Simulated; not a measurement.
C4H10BN, SMILES B(C=C)(C)NC.

Geometry: B3LYP-D3(BJ)/def2-SVP. This is a generated structure with no PubChem entry under its InChIKey; it may be hypothetical. Other conformers were not sampled.

Two levels are set side by side: PBE/def2-SVPD and ωB97X-V/def2-SVPD. Energy differences of separate SCF runs at the same geometry; the states with an electron removed or added have multiplicity 2 and 2. Differences are taken from unrounded values.

| quantity | ωB97X-V |
|---|---|
| vertical ionisation energy (eV) | 9.39 |
| vertical singlet–triplet gap (eV) | 4.21 |

**Question.** What does PBE give, and how far is it from ωB97X-V? (The exact figures need the calculation; the answer reports its results.)

**Answer.** 
```json
[
 {"quantity": "vertical ionisation energy (eV)", "PBE": "8.84", "PBE minus ωB97X-V": "-0.55"},
 {"quantity": "vertical singlet–triplet gap (eV)", "PBE": "4.05", "PBE minus ωB97X-V": "-0.16"}
]
```
